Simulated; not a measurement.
The gradient vanishes at this geometry of WF4 (point group C2v).

```xyz
5

W     -0.0001    -0.0001    -0.0021
F      1.8151    -0.0052    -0.2792
F      0.0236     1.8196     0.2349
F     -1.8194    -0.0035    -0.2500
F     -0.0191    -1.8108     0.2962
```
Charge 0, spin multiplicity 1.

Q: A frequency calculation with r2SCAN/def2-TZVP with def2 ECPs, unrestricted follows. What does it show?

A: Minimum. Vibrational wavenumbers (cm⁻¹): 90, 96, 185, 195, 280, 570 (the lowest ones). No other multiplicity that converged ends lower. <S²> is 0.24 against 0.00 for a pure state. Spin–orbit coupling is left out, which matters for heavy atoms.
